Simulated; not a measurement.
Consider the ligand exchange at a B–C bond: `BC1=CB1` + `CNBN` → `BNBNC` + `B1C=C1`.

Isolated molecules relaxed with PBE0-D4/def2-TZVP; ΔE leaves out vibrations. CBS: MP2 limit from def2 TZ/QZ plus the TZ coupled-cluster correction, frozen cores. This one scheme is used for every species. DFT in def2-TZVPP. One conformer a species, not always the lowest.

```
        level  ΔE (kJ/mol)
    revPBE-D4        -49.8
       B97M-V        -57.0
      PBE0-D4        -55.6
       B2PLYP        -66.6
          PBE        -45.6
      r2SCANh        -53.0
  HF/def2-SVP       -103.9
HF/def2-QZVPP        -93.6
```

(1) What does CCSD(T)/CBS give? (Estimate.)

Largest T1 diagnostic among the species: 0.013.

## Answers

(1) The program gave: -66.8 kJ/mol. The listed levels differ from it by 17.0, 9.8, 11.2, 0.2, 21.2, 13.8, -37.1, -26.8 kJ/mol.

At CCSD(T), def2-SVP lies −17.7 kJ/mol from the extrapolated value and def2-TZVPP −2.1 kJ/mol. From r2SCAN to r2SCAN0 (25 % exact exchange), in def2-TZVPP and without D4, ΔE moves by −6.6 kJ/mol. Leaving LDA and LC-ωPBE aside and taking each functional with its dispersion term where it has one, the values, not all of them listed here, spread over 29.7 kJ/mol, from BHLYP-D4 to PBE-D4. LDA lies +4.3 kJ/mol from PBE without D4.

CCSD(T)/CBS has its own doubt, a few kJ/mol and more with outer-core shells, so smaller differences from it don't rank the levels.

Wall times of runs on species here (6 to 13 atoms): revPBE-D4/def2-TZVPP single point (4 runs), 0.7 to 2.8 s each on 2 to 4 threads; CCSD(T)/def2-QZVPP single point, 4.5 min on 2 threads. They ran on various AMD EPYC, Arm Neoverse and Intel Xeon processors. The hosts were shared, so the times are rough. The program was a development build.
